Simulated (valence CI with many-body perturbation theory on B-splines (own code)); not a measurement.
Fr LXXXIII: what the settings do

Calculated by valence CI with perturbative core correlation (CI+MBPT): three valence electrons over a frozen Dirac-Fock core [He], radial functions for each j: 6 s, 6 p, 5 d, 3 f, 1 g, with the one-electron correlation potential Σ1, the two-electron term Σ2, the three-electron term Σ3, Breit, model QED; selected CI, second order for the rest, scaled by the run's own slope (own B-spline code, finite nucleus).

No measured spectrum was set against this ion. As an estimate, large intervals hold to a few tenths of a per cent, small ones and those within an open d or f shell to about a per cent.

The reference run has the lowest level (2s^2 2p1/2) J=1/2 and an ionisation energy of 27582.4 eV. Its largest variational space holds 3185 state functions.

Levels are named by their leading jj configuration (3d3/2^4 stands for four electrons in 3d with j = 3/2), which in mixed levels can hold well under half, so a name can repeat and another be missing. Letters in brackets count levels of one name in rising energy.

Changed runs:
A. highest l in the core sums 6 → 4
B. lowest core n in screening and Σ2 1 → 3; natural orbitals for correlation on → off
C. screening of Σ1 on → off
D. start configuration 2s2 2p1 → 2s2 3p1 (bad on purpose)

Excitation energies of the reference run in eV, and shifts in cm⁻¹:

```tsv
Level	Reference	A	C
(2s 2p1/2^2) J=1/2	364.3	-25	-0.6
(2s^2 2p3/2) J=3/2	3116.3	+11	-0.1
(2s 2p1/2 2p3/2) J=3/2 [a]	3375.2	-13	-0.6
(2s 2p1/2 2p3/2) J=5/2	3418.3	-13	-0.6
(2s 2p1/2 2p3/2) J=1/2	3513.3	-13	-0.7
(2s 2p1/2 2p3/2) J=3/2 [b]	3514.0	-13	-0.7
(2p1/2^2 2p3/2) J=3/2	3887.4	-38	-1.2
(2s 2p3/2^2) J=5/2	6509.5	-2.1	-0.7
(2s 2p3/2^2) J=1/2	6647.0	-2.1	-0.7
(2s 2p3/2^2) J=3/2	6647.5	-2.1	-0.7
(2p1/2 2p3/2^2) J=3/2	6939.9	-27	-1.3
(2p1/2 2p3/2^2) J=5/2	6961.4	-27	-1.3
Ionisation energy (eV)	27582.4	+0.0034	-0.0008
```

Run B: It gave no result: the setting left no core shell for the response of the core. The program said: "need at least one array to concatenate".

Run D: It gave no result: the start configuration must fill the lowest shells above the core. The program said: "3p is not the lowest shell of its kind above the core".

Timing: 4 of the runs behind this (1 unconverged or failed) lasted 2.4 to 3.5 s of wall time each, on one thread of Intel Xeon 6975P-C (Granite Rapids). The hosts were shared with other jobs, which can slow a run.
